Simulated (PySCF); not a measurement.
A GIAO shielding run with PySCF (density fitting, non-relativistic, gas phase) on 3,5-dimethyl-1,2-azaphosphinine (as named in the source) (Cc1cnpc(C)c1, C₆H₈NP):

```
$ OMP_NUM_THREADS=1 python probes_run.py task.json out

{"job": {"kind": "nmr", "xc": "CAM-B3LYP", "basis": "pcSseg-1", "pop": false}, "charge": 0, "multiplicity": 1}
C     -2.106197    -0.926812     0.028879
C     -0.953115     0.021543    -0.113094
C     -1.194339     1.374166    -0.427399
N     -0.283822     2.315498    -0.554816
P      1.341257     2.094133    -0.374046
C      1.492101     0.395522     0.000228
C      2.856665    -0.187224     0.234058
C      0.357690    -0.418228     0.082350
H     -1.837350    -1.941955    -0.298118
H     -2.431544    -0.997107     1.080760
H     -2.974198    -0.594526    -0.558816
H     -2.241317     1.679297    -0.586426
H      3.649313     0.562086     0.087903
H      2.949158    -0.576031     1.261398
H      3.054416    -1.025502    -0.453515
H      0.503275    -1.482037     0.315345
```

Hardware: 1 thread of an Arm Neoverse V1, shared host. The job also computes ring-centre shieldings.

(1) How large is the calculation?

(2) How long does it take?

(3) And these other runs on the same molecule and hardware: GIAO shielding at BHandHLYP/pcSseg-1; GIAO shielding at HF/pcSseg-1; GIAO shielding at LC-wPBE/pcSseg-1; GIAO shielding at LDA/pcSseg-1; GIAO shielding at OPBE/pcSseg-1?

Answers

(1) 66 electrons, 183 basis functions and 963 auxiliary functions.

(2) 47 s of wall time, with 13 SCF cycles and 7 response iterations. Times on a shared host scatter by some tens of per cent.

(3) BHandHLYP/pcSseg-1: 183 functions, 30 s; HF/pcSseg-1: 183 functions, 16 s; LC-wPBE/pcSseg-1: 183 functions, 53 s; LDA/pcSseg-1: 183 functions, 35 s; OPBE/pcSseg-1: 183 functions, 46 s.
